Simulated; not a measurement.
Series NiX2(PH3)2: r2SCAN-D4/def2-TZVP single points on relaxed structures, gas phase. HOMO and LUMO are taken over both spins. Binding counts from free atoms in the multiplicity of their measured ground term, without zero-point energy. Singlets are spin-restricted. The spins of the ions were chosen, not always searched. Names give formal oxidation states. A dash marks a value that wasn't run or was left out as unsound. The structures are stationary points that may keep the symmetry of their start. Remarks come from the PBE and PBE0 runs and from stability tests at other levels; not every state was tested. HOMO above LUMO (over both spins in singlets and doublets, within one spin in higher multiplets; at PBE or PBE0), or a gap under 0.15 eV within one spin, warns that the state may not be the lowest or that an electron is smeared out.

```
                          species  atoms                          state         geometry  HOMO (eV)  LUMO (eV)  gap (eV)  vertical IE (eV)  binding per atom (eV)             lowest of the spins relaxed  point group (within 0.1 Å)                                                                                                                                   remarks
    trans-NiCl2(PH3)2 (NiP2H6Cl2)     11  triplet; oxidised ion doublet  PBE-D4/def2-SVP      -5.63      -4.61      1.02              8.04                      –  singlet (-0.49 eV), of singlet/triplet                           –  singlet lower at PBE0, near-degenerate levels, spin-contaminated (⟨S²⟩ up to 0.86) (+1 doublet), restricted SCF unstable in HF (singlet)
              NiH2(PH3)2 (NiP2H8)     11                        singlet  PBE-D4/def2-SVP      -4.39      -1.31      3.08              7.37                   2.68             singlet, of singlet/triplet                         C2v                                                                                 gap within one spin near zero at PBE or PBE0 (+1 doublet)
        trans-NiH2(PH3)2 (NiP2H8)     11                        singlet  PBE-D4/def2-SVP      -4.68      -1.40      3.28              7.79                   2.65             singlet, of singlet/triplet                           –                                                                                 gap within one spin near zero at PBE or PBE0 (+1 doublet)
cis-Ni(SCN)2(PH3)2 (C2H6N2NiP2S2)     15                        singlet  PBE-D4/def2-SVP      -6.00      -4.13      1.87              8.26                   3.60                                       –                          C2                                                                                 gap within one spin near zero at PBE or PBE0 (+1 doublet)
```

Q: Estimate the rows for cis-NiCl2(PH3)2 (NiP2H6Cl2) (singlet, B3LYP-D4/def2-SVP geometry).

A: 
```json
{"species": "cis-NiCl2(PH3)2 (NiP2H6Cl2)", "atoms": "11", "state": "singlet", "geometry": "B3LYP-D4/def2-SVP", "HOMO (eV)": "-5.77", "LUMO (eV)": "-3.62", "gap (eV)": "2.15", "vertical IE (eV)": "8.43", "binding per atom (eV)": "–", "lowest of the spins relaxed": "singlet, of singlet/triplet", "point group (within 0.1 Å)": "C2v", "remarks": "triplet lower at PBE0"}
```

The gap (eV) runs from 1.02 (trans-NiCl2(PH3)2) to 3.28 (trans-NiH2(PH3)2). The vertical IE (eV) runs from 7.37 (NiH2(PH3)2) to 8.43 (cis-NiCl2(PH3)2).

Timing: 24 of the runs behind this (inputs of 11 to 15 atoms) took 2.2 s to 1.7 min of wall time each (median 10 s), on 2 to 4 threads of various Arm Neoverse and Intel Xeon processors. Of these: r2SCAN-D4/def2-TZVP single point (14 runs, 11 to 15 atoms), 2.6 s to 1.7 min each on 2 to 4 threads; B3LYP-D4/def2-SVP relaxation (11 atoms), 15 s on 4 threads; PBE-D4/def2-SVP relaxation (4 runs, 11 to 15 atoms), 13 to 76 s each on 2 to 4 threads. Launch command of the longest: `dft run in.yaml --threads 4 --pin off --events-out ev --progress --plain --max-ram 8704MiB`. This isn't a like-for-like benchmark. The hosts were shared with other jobs. The program was a development build.
